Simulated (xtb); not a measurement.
xtb input (GFN1-xTB):

```bash
xtb mol.xyz --gfn 1 --sp --chrg -1 --uhf 1
```
mol.xyz:
```
3

Se     0.04635993     0.01112082     0.51766267
F      0.55151534     1.05798314    -0.93005860
F     -0.72665283    -1.09999510    -1.02555591
```

Output:

```
           -------------------------------------------------
          |                Calculation Setup                |
           -------------------------------------------------

           -------------------------------------------------
          |                 G F N 1 - x T B                 |
           -------------------------------------------------

        Reference                      10.1021/acs.jctc.7b00118
      * Hamiltonian:
        H0-scaling (s, p, d)           1.850000    2.250000    2.000000
        zeta-weighting                 0.000000
      * Dispersion:
        s8                             2.400000
        a1                             0.630000
        a2                             5.000000
        s9                             0.000000
      * Repulsion:
        kExp                           1.500000
        rExp                           1.000000
      * Coulomb:
        alpha                          2.000000
        third order                    atomic
        anisotropic                    false
      * Halogen bond correction:
        rad-scale                      1.300000
        damping                        0.440000

          ...................................................
          :                      SETUP                      :
          :.................................................:
          :  # basis functions                  18          :
          :  # atomic orbitals                  17          :
          :  # shells                            7          :
          :  # electrons                        21          :
          :  # halogen bonds                     0          :
          :  max. iterations                   250          :
          :  Hamiltonian                  GFN1-xTB          :
          :  restarted?                      false          :
          :  GBSA solvation                  false          :
          :  PC potential                    false          :
          :  electronic temp.          300.0000000     K    :
          :  accuracy                    1.0000000          :
          :  -> integral cutoff          0.2500000E+02      :
          :  -> integral neglect         0.1000000E-07      :
          :  -> SCF convergence          0.1000000E-05 Eh   :
          :  -> wf. convergence          0.2000000E-04 e    :
          :  Broyden damping             0.4000000          :
          :  net charge                         -1          :
          :  unpaired electrons                  1          :
          ...................................................

 iter      E             dE          RMSdq      gap      omega  full diag
   1    -13.7389532 -0.137390E+02  0.542E+00    1.46       0.0  T
   2    -13.7758071 -0.368539E-01  0.162E+00    1.42       1.0  T
   3    -13.7764813 -0.674220E-03  0.109E+00    1.39       1.0  T
   4    -13.7766303 -0.148947E-03  0.127E-01    1.38       1.0  T
   5    -13.7766857 -0.554218E-04  0.715E-02    1.39       1.0  T
   6    -13.7767031 -0.174073E-04  0.979E-04    1.39      59.0  T
   7    -13.7767031  0.263234E-07  0.293E-03    1.39      19.7  T
   8    -13.7767031 -0.274731E-07  0.374E-05    1.39    1543.5  T
   9    -13.7767031 -0.471090E-11  0.402E-06    1.39   14350.0  T

   *** convergence criteria satisfied after 9 iterations ***

         #    Occupation            Energy/Eh            Energy/eV
      -------------------------------------------------------------
         1        2.0000           -0.6058813             -16.4869
       ...           ...                  ...                  ...
         5        2.0000           -0.2462656              -6.7012
         6        2.0000           -0.2430412              -6.6135
         7        2.0000           -0.2116180              -5.7584
         8        2.0000           -0.1947151              -5.2985
         9        2.0000           -0.1898397              -5.1658
        10        2.0000           -0.1148312              -3.1247
        11        1.0000           -0.0544797              -1.4825 (HOMO)
        12                         -0.0034196              -0.0931 (LUMO)
        13                          0.2309407               6.2842
        14                          0.2456605               6.6848
        15                          0.2487868               6.7698
        16                          0.3035490               8.2600
        17                          0.4490091              12.2182
      -------------------------------------------------------------
                  HL-Gap            0.0510602 Eh            1.3894 eV
             Fermi-level           -0.0568026 Eh           -1.5457 eV

 SCC (total)                   0 d,  0 h,  0 min,  0.002 sec
 SCC setup                      ...        0 min,  0.000 sec (  3.110%)
 Dispersion                     ...        0 min,  0.000 sec (  1.418%)
 classical contributions        ...        0 min,  0.000 sec (  0.633%)
 integral evaluation            ...        0 min,  0.000 sec ( 26.178%)
 iterations                     ...        0 min,  0.001 sec ( 38.109%)
 molecular gradient             ...        0 min,  0.000 sec ( 26.130%)
 printout                       ...        0 min,  0.000 sec (  4.138%)

         :::::::::::::::::::::::::::::::::::::::::::::::::::::
         ::                     SUMMARY                     ::
         :::::::::::::::::::::::::::::::::::::::::::::::::::::
         :: total energy             -13.776511590671 Eh    ::
         :: gradient norm              0.039688998296 Eh/a0 ::
         :: HOMO-LUMO gap              1.389417450839 eV    ::
         ::.................................................::
         :: SCC energy               -13.776703098628 Eh    ::
         :: -> electrostatic           0.218559291642 Eh    ::
         :: repulsion energy           0.000581806409 Eh    ::
         :: dispersion energy         -0.000390298452 Eh    ::
         :: halogen bond corr.         0.000000000000 Eh    ::
         :: add. restraining           0.000000000000 Eh    ::
         :: total charge              -1.000000000000 e     ::
         :::::::::::::::::::::::::::::::::::::::::::::::::::::

           -------------------------------------------------
          |                Property Printout                |
           -------------------------------------------------

    * Orbital Energies and Occupations

         #    Occupation            Energy/Eh            Energy/eV
      -------------------------------------------------------------
         1        2.0000           -0.6058813             -16.4869
         2        2.0000           -0.5097437             -13.8708
         3        2.0000           -0.4613227             -12.5532
         4        2.0000           -0.2577446              -7.0136
         5        2.0000           -0.2462656              -6.7012
         6        2.0000           -0.2430412              -6.6135
         7        2.0000           -0.2116180              -5.7584
         8        2.0000           -0.1947151              -5.2985
         9        2.0000           -0.1898397              -5.1658
        10        2.0000           -0.1148312              -3.1247
        11        1.0000           -0.0544797              -1.4825 (HOMO)
        12                         -0.0034196              -0.0931 (LUMO)
        13                          0.2309407               6.2842
        14                          0.2456605               6.6848
        15                          0.2487868               6.7698
        16                          0.3035490               8.2600
        17                          0.4490091              12.2182
      -------------------------------------------------------------
Note: The following floating-point exceptions are signalling: IEEE_DENORMAL
normal termination of xtb
                  HL-Gap            0.0510602 Eh            1.3894 eV
             Fermi-level           -0.0568026 Eh           -1.5457 eV

  Mulliken/CM5 charges         n(s)   n(p)   n(d)
     1Se    0.00765  0.03839   1.988  3.802  0.203
     2F    -0.44370 -0.46273   1.900  5.544  0.000
     3F    -0.56395 -0.57566   1.944  5.619  0.000

Wiberg/Mayer (AO) data.
largest (>0.10) Wiberg bond orders for each atom

 ---------------------------------------------------------------------------
     #   Z sym  total        # sym  WBO       # sym  WBO       # sym  WBO
 ---------------------------------------------------------------------------
     1  34 Se   1.497 --     2 F    0.841     3 F    0.656
     2   9 F    0.879 --     1 Se   0.841
     3   9 F    0.694 --     1 Se   0.656
 ---------------------------------------------------------------------------

Topologies differ in total number of bonds
Writing topology from bond orders to xtbtopo.mol

 dipole moment from electron density (au)
     X       Y       Z
   0.2792   0.2337   1.8405  total (Debye):    4.769

           -------------------------------------------------
          | TOTAL ENERGY              -13.776511590671 Eh   |
          | GRADIENT NORM               0.039688998296 Eh/α |
          | HOMO-LUMO GAP               1.389417450839 eV   |
           -------------------------------------------------

------------------------------------------------------------------------
------------------------------------------------------------------------
 total:
 SCF:
```
